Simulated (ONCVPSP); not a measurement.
## Np, ONCV: configuration errors across variants

```
Element                 : Np
Generator               : ONCVPSP 4.0.1
Type                    : optimised norm-conserving Vanderbilt (ONCV)
Functional              : PBE
Relativity              : scalar-relativistic
Frozen core             : [Xe] 4f14 5d10
Valence charge          : 15
Reference configuration : 5f4 6s2 6p6 6d1 7s2
Partial waves           : 6s+7s: rc 2.60 bohr, ncon 4, nbas 8, qcut 3.6 1/bohr, 2 projectors; 6p: rc 1.85 bohr, ncon 5, nbas 9, qcut 4.1 1/bohr, 2 projectors, debl 1.7 Ha; 6d: rc 2.70 bohr, ncon 3, nbas 6, qcut 3.3 1/bohr, 2 projectors, debl 1.3 Ha; 5f: rc 1.95 bohr, ncon 4, nbas 8, qcut 8.8 1/bohr, 2 projectors, debl 1.5 Ha
Local potential         : polynomial inside 1.50 bohr (lpopt 5, dvloc0 0 Ha)
Core correction         : polynomial model core, fcfact 0.25
```

All-electron excitation energies from the reference (eV): (1) 5f4 6s2 6p6 6d1 7s1 6.817; (2) 5f4 6s2 6p6 6d1 7s0 19.071; (3) 5f5 6s2 6p6 6d1 7s0 7.315.

1 further variants failed, have other tests or too few solved ones, and are left out.

A true bound ghost makes a file unfit for plane-wave use even where its test errors are small: the radial tests pick states by their node count and pass the ghost by.

Errors AE − PS in meV (a dash: test not solved or not reliable):

| change | (1) | (2) | (3) | bound ghosts | GHOST(+) flags above zero |
| --- | --- | --- | --- | --- | --- |
| base | -5.7 | -19 | -1.5 | s | none |
| s: nbas 9 | -5.7 | -19 | -0.7 | s | none |
| core correction polynomial model core, fcfact 0.52 | -5.7 | -19 | -2.0 | s | none |
| p: rc 2.56 | -5.5 | -18 | +14 | s | p |
| all radii but the core radius scaled by about 1.15 (s 2.98, p 2.12, d 3.10, f 2.24 bohr); local potential polynomial inside 1.72 bohr (lpopt 5, dvloc0 0 Ha) | -5.5 | -22 | +34 | none | s, p, d |
| s: qcut 3.7; p: qcut 4.2; d: qcut 3.4; f: qcut 9 | -5.6 | -18 | -3.9 | s | none |

Give the same row for: p: qcut 6.

-5.7, -19, -4.8; bound ghosts: s; GHOST(+) flags above zero: p.

Cost: 5 timed runs behind this took 7.3 to 7.5 s of wall time each (median 7.3 s), on one thread (processor not recorded).
